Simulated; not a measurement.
`OC(F)(C(F)F)C(F)F` and `FC(F)C(F)(C(F)F)C(F)F` differ in one atom or group.

PBE0-D4/def2-TZVP geometries, multiplicity 1. Each molecule was computed in one conformer, which needn't be the lowest.

```csv
property,`OC(F)(C(F)F)C(F)F`
HOMO–LUMO gap (PBE0/def2-TZVPP) / eV,10.47
HOMO energy (PBE/def2-TZVPP) / eV,-7.84
HOMO energy (PBE0/def2-TZVPP) / eV,-9.59
HOMO–LUMO gap (ωB97M-V/def2-TZVPP) / eV,14.49
LUMO energy (ωB97M-V/def2-TZVPP) / eV,2.50
HOMO energy (ωB97M-V/def2-TZVPP) / eV,-11.99
```

What does the change do to each property? (Best estimate.)

The calculation gave: 
```
                               property  `FC(F)C(F)(C(F)F)C(F)F`  shift
   HOMO–LUMO gap (PBE0/def2-TZVPP) / eV                    10.53   0.06
      HOMO energy (PBE/def2-TZVPP) / eV                    -8.21  -0.37
     HOMO energy (PBE0/def2-TZVPP) / eV                   -10.01  -0.42
HOMO–LUMO gap (ωB97M-V/def2-TZVPP) / eV                    14.88   0.39
  LUMO energy (ωB97M-V/def2-TZVPP) / eV                     2.47  -0.03
  HOMO energy (ωB97M-V/def2-TZVPP) / eV                   -12.41  -0.42
```

With PBE0 the HOMO falls by 0.42 eV and the LUMO falls by 0.36 eV, so the gap widens by about 0.06 eV. PBE moves the HOMO by -0.37 eV and ωB97M-V by -0.42 eV. The zero-point energy changes by 22.6 kJ/mol with +6 modes.

Positive LUMOs are unbound, so they and the gaps depend on the basis.

Wall-clock times of runs on species here (12 to 14 atoms): B97M-V/def2-TZVPP single point (2 runs), 4 to 15 s each; PBE0-D4/def2-TZVPP single point (2 runs), 2.8 to 18 s each; PBE0-D4/def2-TZVP relaxation (2 runs), 24 to 28 s each; PBE0-D4/def2-TZVP vibrational analysis (2 runs), 85 s to 2.4 min each. They ran on one NVIDIA H100 GPU, with 4 to 5 threads of AMD EPYC 7R13. The hosts and some GPUs were shared with other jobs. The program was a development build.
